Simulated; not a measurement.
Species: C₄H₁₁NSi, net charge 0, singlet state. SMILES: C=CCN(C)[SiH3]
Structure (B3LYP-D3(BJ)/def2-TZVP minimum search):
```xyz
17

C      2.9907     0.4492    -0.0454
C      1.7858     0.4546    -0.5984
C      0.7207    -0.5713    -0.3350
N     -0.5072     0.0260     0.1792
C     -0.3889     0.5717     1.5219
Si    -2.0444    -0.4195    -0.4553
H      3.7277     1.2084    -0.2740
H      3.2854    -0.3241     0.6557
H      1.5051     1.2469    -1.2869
H      0.4866    -1.0848    -1.2725
H      1.1110    -1.3329     0.3558
H      0.4115     1.3144     1.5699
H     -0.1685    -0.2044     2.2686
H     -1.3188     1.0631     1.8103
H     -2.5980    -1.7002     0.0740
H     -3.0139     0.6488    -0.1172
H     -1.9063    -0.5695    -1.9227
```

Computed values are from the program. Correlated levels leave the core frozen unless marked. UHF or UKS for open shells. Spin-orbit coupling is left out. Non-relativistic. CBS(X,Y): correlation extrapolated as X^-3; Hartree-Fock from the larger set.

| Quantity | Result |
|---|---|
| atomisation energy De | 6414.3 kJ/mol at CCSD(T)/CBS(cc-pV(T+d)Z,cc-pV(Q+d)Z) |
| total energy | -502.5700 Eh at CCSD(T)/CBS(cc-pV(T+d)Z,cc-pV(Q+d)Z) |
| dipole moment | 0.93 D at CCSD(T)/aug-cc-pV(D+d)Z |
| T1 diagnostic | 0.011 at CCSD/cc-pV(Q+d)Z |
